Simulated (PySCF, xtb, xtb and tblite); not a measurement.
Torsional profile of C8H6OS, SMILES c1coc(-c2cccs2)c1. Scanned: dihedral O3–C4–C5–S9; all other coordinates were relaxed at GFN2-xTB. Points at φ and −φ are mirror images. Heavy atoms are numbered in the order of the SMILES c1coc(-c2cccs2)c1, hydrogens after them in the order of the atoms that carry them; the mirror image has the same energies with the sign of each dihedral reversed.

GFN2-xTB (xtb and tblite); RKS-M06-2X/6-31G* = PySCF with restricted M06-2X/6-31G*, spherical d, density fitting // GFN2-xTB; GFN1-xTB // GFN2-xTB (xtb).

Energies in kcal/mol, each method relative to its own lowest point.

```json
[
 {"φ / °": "-160", "GFN2-xTB": "0.5", "RKS-M06-2X/6-31G*": "0.3", "GFN1-xTB": "0.6"},
 {"φ / °": "-140", "GFN2-xTB": "2.0", "RKS-M06-2X/6-31G*": "1.1", "GFN1-xTB": "2.2"},
 {"φ / °": "-120", "GFN2-xTB": "3.8", "RKS-M06-2X/6-31G*": "2.5", "GFN1-xTB": "4.2"},
 {"φ / °": "-100", "GFN2-xTB": "5.2", "RKS-M06-2X/6-31G*": "3.7", "GFN1-xTB": "5.6"},
 {"φ / °": "-80", "GFN2-xTB": "5.2", "RKS-M06-2X/6-31G*": "3.6", "GFN1-xTB": "5.5"},
 {"φ / °": "-60", "GFN2-xTB": "3.9", "RKS-M06-2X/6-31G*": "2.2", "GFN1-xTB": "4.0"},
 {"φ / °": "-40", "GFN2-xTB": "2.2", "RKS-M06-2X/6-31G*": "0.9", "GFN1-xTB": "2.1"},
 {"φ / °": "-20", "GFN2-xTB": "0.9", "RKS-M06-2X/6-31G*": "0.3", "GFN1-xTB": "0.8"},
 {"φ / °": "0", "GFN2-xTB": "0.5", "RKS-M06-2X/6-31G*": "0.1", "GFN1-xTB": "0.3"},
 {"φ / °": "20", "GFN2-xTB": "0.9", "RKS-M06-2X/6-31G*": "0.3", "GFN1-xTB": "0.8"},
 {"φ / °": "40", "GFN2-xTB": "2.2", "RKS-M06-2X/6-31G*": "0.9", "GFN1-xTB": "2.1"},
 {"φ / °": "60", "GFN2-xTB": "3.9", "RKS-M06-2X/6-31G*": "2.2", "GFN1-xTB": "4.0"},
 {"φ / °": "80", "GFN2-xTB": "5.2", "RKS-M06-2X/6-31G*": "3.6", "GFN1-xTB": "5.5"},
 {"φ / °": "100", "GFN2-xTB": "5.2", "RKS-M06-2X/6-31G*": "3.7", "GFN1-xTB": "5.6"},
 {"φ / °": "120", "GFN2-xTB": "3.8", "RKS-M06-2X/6-31G*": "2.5", "GFN1-xTB": "4.2"},
 {"φ / °": "140", "GFN2-xTB": "2.0", "RKS-M06-2X/6-31G*": "1.1", "GFN1-xTB": "2.2"},
 {"φ / °": "160", "GFN2-xTB": "0.5", "RKS-M06-2X/6-31G*": "0.3", "GFN1-xTB": "0.6"},
 {"φ / °": "180", "GFN2-xTB": "0.0", "RKS-M06-2X/6-31G*": "0.0", "GFN1-xTB": "0.0"}
]
```
